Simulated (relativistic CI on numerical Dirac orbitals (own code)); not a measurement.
# Energy levels of Pa LXXXI

Method of calculation: Dirac-Coulomb-Breit CI, orbitals from a KLI potential per configuration, a model potential for QED, unscaled Slater integrals (own radial code, finite nucleus).

Configuration list (outside the closed core [Ne]): 3s, 3p, 3d, 4s, 4p, 4d, 4f, 5s, 5p, 5d, 5f, 5g, 6s, 6p, 6d, 7s, 7p. Levels of other configurations are missing.

The lowest level is 3s ²S1/2, with 100 % of that term; Hund's rules for 3s give ²S with J = 1/2, in agreement.

```
No.  Configuration  Term    J   E (Ry)    %  Landé g  Lifetime (s)
  1             3s    ²S  1/2    0.000  100    1.971              
  2             3p   ²P°  1/2   16.527  100    0.634      1.44e-11
  3             3p   ²P°  3/2   91.524  100    1.311      7.48e-14
  4             3d    ²D  3/2  109.244  100    0.777      1.01e-13
  5             3d    ²D  5/2  125.328  100    1.179      1.64e-12
  6             4s    ²S  1/2  399.746  100    1.985      5.11e-15
  7             4p   ²P°  1/2  406.509  100    0.649      4.30e-15
  8             4p   ²P°  3/2  437.220  100    1.321      9.69e-15
  9             4d    ²D  3/2  443.929  100    0.787      3.66e-15
 10             4d    ²D  5/2  450.877  100    1.189      3.33e-15
 11             4f   ²F°  5/2  454.223  100    0.845      1.57e-15
 12             4f   ²F°  7/2  457.298  100    1.132      1.64e-15
 13             5s    ²S  1/2  576.536  100    1.992      6.53e-15
 14             5p   ²P°  1/2  579.905  100    0.655      5.48e-15
 15             5p   ²P°  3/2  595.315  100    1.326      1.12e-14
 16             5d    ²D  3/2  598.593  100    0.792      4.83e-15
 17             5d    ²D  5/2  602.171  100    1.193      4.57e-15
 18             5f   ²F°  5/2  603.840  100    0.849      2.96e-15
 19             5f   ²F°  7/2  605.422  100    1.136      3.11e-15
 20             5g    ²G  7/2  605.648  100    0.881      5.25e-15
 21             5g    ²G  9/2  606.581  100    1.104      5.35e-15
 22             6s    ²S  1/2  669.718  100    1.995      9.31e-15
 23             6p   ²P°  1/2  671.627  100    0.659      7.82e-15
 24             6p   ²P°  3/2  680.414  100    1.329      1.49e-14
 25             6d    ²D  3/2  682.262  100    0.794      7.00e-15
 26             6d    ²D  5/2  684.335  100    1.195      6.78e-15
 27             7s    ²S  1/2  724.706  100    1.997      1.33e-14
 28             7p   ²P°  1/2  725.889  100    0.661      1.14e-14
 29             7p   ²P°  3/2  731.362  100    1.330      2.06e-14
```

Energies count from the lowest computed level; ° marks odd parity; lifetimes are radiative, by E1, M1, E2, M2 decay to levels of this space only.

The mean weight of the leading LS term, summed over parents, in these 29 levels is 100 %, and that of the leading jj configuration (from the same eigenvectors) 100 %.

At this charge energies of transitions that change n are usually good to better than 1 %, and those within a shell (Δn = 0) to a few per cent.

Time and hardware: the calculation behind this took 0.68 s of wall time on one thread (processor not recorded).
